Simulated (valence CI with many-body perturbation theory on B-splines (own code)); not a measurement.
**E1 transitions of Db²²⁺**

Method: valence CI with perturbative core correlation (CI+MBPT): five valence electrons over a frozen Dirac-Fock core [Xe] 4f14 5d10, a basis of 7 s, 7 p, 7 d, 7 f, 4 g, 2 h functions for each j, with the one-electron correlation potential Σ1 (screened to all orders), the two-electron term Σ2, the three-electron term Σ3, Breit, model QED; selected single and double excitations, second order for the rest, scaled by the run's own slope (own B-spline code, finite nucleus).

No measured spectrum was set against this ion. As an estimate, terms of the open shell hold to a few per cent of their energy, and close levels can change places; configurations with another count of f electrons can be misplaced by thousands of cm⁻¹. Among the levels kept, up to 1200 cm⁻¹ of a level comes from second order outside the variational space, and about a tenth of that is noise between levels of different J, which matters for small intervals. The start configuration was taken from a lighter ion of the sequence.

Lines 151 to 200 of 551 in falling wavelength, among levels below 270180 cm⁻¹, chosen from the strongest by gf and those to the six lowest levels. Wavelengths and rates use the calculated energies, so an error of 2000 cm⁻¹ moves a line at 790.0 Å by 1.6 % and its rate by three times that or more. Electric multipoles are in the length gauge, E1 and E2 with the static RPA response of the core. Weak lines are less certain than strong ones. Lines between different terms over intervals too small for the method are left out, as are lines whose strength nearly cancels. Where a level lies close to another of its J and parity, the split of strength between their lines is uncertain. The highest levels of a list are the least certain.

Levels are named by their leading jj configuration (3d3/2^4 stands for four electrons in 3d with j = 3/2), which in mixed levels can hold well under half, so a name can repeat and another be missing. Letters in brackets count levels of one name in rising energy.

```
λ vac (Å)                            Upper                            Lower   A (s⁻¹)  S (a.u.) with core polarisation  S without
    790.0   (5f5/2^2 5f7/2^2 6s) J=3/2 [a]       (5f5/2^2 5f7/2 6s^2) J=1/2  3.98e+05                         3.87e-04   5.61e-04
    789.9   (5f5/2^2 5f7/2^2 6s) J=3/2 [a]   (5f5/2^2 5f7/2 6s^2) J=3/2 [b]  3.98e+05                         3.87e-04   5.64e-04
    789.8   (5f5/2^2 5f7/2^2 6s) J=5/2 [b]   (5f5/2^2 5f7/2 6s^2) J=5/2 [b]  7.24e+05                         1.06e-03   1.55e-03
    788.6   (5f5/2^2 5f7/2^2 6s) J=5/2 [b]   (5f5/2^2 5f7/2 6s^2) J=3/2 [b]  4.02e+05                         5.84e-04   8.51e-04
    788.4  (5f5/2^2 5f7/2^2 6s) J=13/2 [e]  (5f5/2 5f7/2^2 6s^2) J=11/2 [a]  4.30e+05                         1.46e-03   2.14e-03
    786.2    (5f5/2 5f7/2^3 6s) J=15/2 [c]            (5f7/2^3 6s^2) J=15/2  1.98e+05                         7.61e-04   1.14e-03
    786.0  (5f5/2^2 5f7/2^2 6s) J=17/2 [a]      (5f5/2^2 5f7/2 6s^2) J=15/2  1.32e+05                         5.69e-04   8.33e-04
    783.4  (5f5/2^2 5f7/2^2 6s) J=11/2 [i]   (5f5/2 5f7/2^2 6s^2) J=9/2 [b]  6.57e+05                         1.87e-03   2.72e-03
    783.1     (5f5/2^3 5f7/2 6s) J=9/2 [e]   (5f5/2^2 5f7/2 6s^2) J=7/2 [b]  3.56e+05                         8.44e-04   1.24e-03
    782.0  (5f5/2^2 5f7/2^2 6s) J=11/2 [c]  (5f5/2^2 5f7/2 6s^2) J=11/2 [b]  1.22e+05                         3.46e-04   5.03e-04
    780.7   (5f5/2^2 5f7/2^2 6s) J=7/2 [j]   (5f5/2 5f7/2^2 6s^2) J=5/2 [b]  2.07e+05                         3.90e-04   5.67e-04
    780.7     (5f5/2 5f7/2^3 6s) J=9/2 [e]   (5f5/2 5f7/2^2 6s^2) J=7/2 [d]  1.32e+06                         3.10e-03   4.52e-03
    780.4     (5f5/2^3 5f7/2 6s) J=7/2 [d]   (5f5/2^2 5f7/2 6s^2) J=7/2 [b]  3.22e+05                         6.04e-04   8.80e-04
    777.7     (5f5/2 5f7/2^3 6s) J=9/2 [d]   (5f5/2 5f7/2^2 6s^2) J=7/2 [c]  2.00e+05                         4.64e-04   6.84e-04
    774.3     (5f5/2^3 5f7/2 6s) J=7/2 [e]   (5f5/2^2 5f7/2 6s^2) J=7/2 [b]  4.59e+05                         8.42e-04   1.23e-03
    773.0   (5f5/2^2 5f7/2^2 6s) J=5/2 [a]   (5f5/2^2 5f7/2 6s^2) J=7/2 [b]  2.47e+05                         3.38e-04   4.96e-04
    772.9   (5f5/2^2 5f7/2^2 6s) J=9/2 [i]   (5f5/2 5f7/2^2 6s^2) J=9/2 [b]  6.27e+05                         1.43e-03   2.08e-03
    772.9  (5f5/2^2 5f7/2^2 6s) J=11/2 [j]   (5f5/2 5f7/2^2 6s^2) J=9/2 [b]  1.62e+05                         4.43e-04   6.49e-04
    772.2    (5f5/2 5f7/2^3 6s) J=13/2 [b]  (5f5/2 5f7/2^2 6s^2) J=13/2 [b]  2.57e+05                         8.19e-04   1.19e-03
    771.1   (5f5/2^2 5f7/2^2 6s) J=9/2 [j]  (5f5/2 5f7/2^2 6s^2) J=11/2 [b]  1.55e+05                         3.50e-04   5.14e-04
    768.1   (5f5/2^2 5f7/2^2 6s) J=5/2 [j]   (5f5/2 5f7/2^2 6s^2) J=5/2 [b]  4.08e+05                         5.48e-04   7.99e-04
    768.0     (5f5/2^3 5f7/2 6s) J=9/2 [c]   (5f5/2^2 5f7/2 6s^2) J=9/2 [a]  6.02e+04                         1.35e-04   1.96e-04
    763.4  (5f5/2^2 5f7/2^2 6s) J=15/2 [f]      (5f5/2 5f7/2^2 6s^2) J=17/2  1.23e+06                         4.31e-03   6.28e-03
    761.3   (5f5/2^2 5f7/2^2 6s) J=9/2 [g]   (5f5/2 5f7/2^2 6s^2) J=7/2 [a]  2.37e+05                         5.17e-04   7.54e-04
    760.5   (5f5/2^2 5f7/2^2 6s) J=9/2 [a]   (5f5/2^2 5f7/2 6s^2) J=7/2 [b]  3.98e+05                         8.65e-04   1.26e-03
    759.3     (5f5/2^3 5f7/2 6s) J=3/2 [a]             (5f5/2^3 6s^2) J=3/2  2.14e+05                         1.85e-04   2.72e-04
    757.6  (5f5/2^2 5f7/2^2 6s) J=13/2 [i]            (5f7/2^3 6s^2) J=15/2  2.20e+05                         6.62e-04   9.60e-04
    757.1     (5f5/2 5f7/2^3 6s) J=5/2 [d]   (5f5/2 5f7/2^2 6s^2) J=7/2 [c]  3.68e+05                         4.73e-04   6.88e-04
    755.4     (5f5/2 5f7/2^3 6s) J=3/2 [a]   (5f5/2 5f7/2^2 6s^2) J=3/2 [b]  6.61e+05                         5.63e-04   8.21e-04
    754.6     (5f5/2 5f7/2^3 6s) J=7/2 [e]   (5f5/2 5f7/2^2 6s^2) J=7/2 [c]  2.05e+05                         3.48e-04   5.07e-04
    754.2   (5f5/2^2 5f7/2^2 6s) J=9/2 [j]   (5f5/2 5f7/2^2 6s^2) J=7/2 [b]  1.80e+05                         3.81e-04   5.52e-04
    754.2   (5f5/2^2 5f7/2^2 6s) J=9/2 [j]   (5f5/2 5f7/2^2 6s^2) J=9/2 [b]  6.96e+05                         1.47e-03   2.13e-03
    753.9     (5f5/2 5f7/2^3 6s) J=9/2 [d]             (5f7/2^3 6s^2) J=9/2  1.21e+06                         2.56e-03   3.75e-03
    752.7  (5f5/2^2 5f7/2^2 6s) J=11/2 [h]  (5f5/2 5f7/2^2 6s^2) J=11/2 [a]  2.72e+05                         6.87e-04   1.01e-03
    750.8  (5f5/2^2 5f7/2^2 6s) J=13/2 [a]      (5f5/2^2 5f7/2 6s^2) J=13/2  5.82e+04                         1.70e-04   2.47e-04
    750.5     (5f5/2 5f7/2^3 6s) J=3/2 [b]   (5f5/2 5f7/2^2 6s^2) J=5/2 [b]  4.98e+05                         4.16e-04   6.09e-04
    750.1    (5f5/2 5f7/2^3 6s) J=13/2 [b]  (5f5/2 5f7/2^2 6s^2) J=11/2 [b]  7.24e+05                         2.11e-03   3.07e-03
    749.5     (5f5/2 5f7/2^3 6s) J=9/2 [e]   (5f5/2 5f7/2^2 6s^2) J=7/2 [c]  2.37e+05                         4.93e-04   7.18e-04
    746.8   (5f5/2^2 5f7/2^2 6s) J=7/2 [a]   (5f5/2^2 5f7/2 6s^2) J=7/2 [b]  7.87e+05                         1.30e-03   1.90e-03
    743.5     (5f5/2^3 5f7/2 6s) J=5/2 [a]             (5f5/2^3 6s^2) J=3/2  2.56e+05                         3.12e-04   4.58e-04
    742.8    (5f5/2 5f7/2^3 6s) J=13/2 [c]            (5f7/2^3 6s^2) J=15/2  1.58e+05                         4.47e-04   6.49e-04
    742.2    (5f5/2 5f7/2^3 6s) J=11/2 [a]  (5f5/2 5f7/2^2 6s^2) J=13/2 [b]  1.53e+05                         3.71e-04   5.42e-04
    741.1  (5f5/2^2 5f7/2^2 6s) J=13/2 [g]  (5f5/2 5f7/2^2 6s^2) J=13/2 [b]  1.36e+05                         3.82e-04   5.52e-04
    739.7   (5f5/2^2 5f7/2^2 6s) J=9/2 [d]   (5f5/2^2 5f7/2 6s^2) J=9/2 [b]  3.37e+05                         6.73e-04   9.86e-04
    738.0  (5f5/2^2 5f7/2^2 6s) J=15/2 [a]      (5f5/2^2 5f7/2 6s^2) J=13/2  4.69e+04                         1.49e-04   2.21e-04
    735.9     (5f5/2 5f7/2^3 6s) J=9/2 [a]  (5f5/2 5f7/2^2 6s^2) J=11/2 [b]  2.76e+05                         5.42e-04   7.87e-04
    735.1   (5f5/2^2 5f7/2^2 6s) J=7/2 [f]   (5f5/2 5f7/2^2 6s^2) J=7/2 [a]  2.11e+05                         3.31e-04   4.82e-04
    733.9   (5f5/2^2 5f7/2^2 6s) J=9/2 [h]   (5f5/2 5f7/2^2 6s^2) J=7/2 [a]  9.94e+05                         1.94e-03   2.84e-03
    733.6  (5f5/2^2 5f7/2^2 6s) J=11/2 [k]  (5f5/2 5f7/2^2 6s^2) J=11/2 [b]  3.28e+05                         7.66e-04   1.12e-03
    731.1    (5f5/2 5f7/2^3 6s) J=11/2 [d]             (5f7/2^3 6s^2) J=9/2  3.03e+05                         7.00e-04   1.03e-03
```

The calculation behind this took 32 min on one thread of Intel Xeon at 2.3 GHz. The host was shared with other jobs.
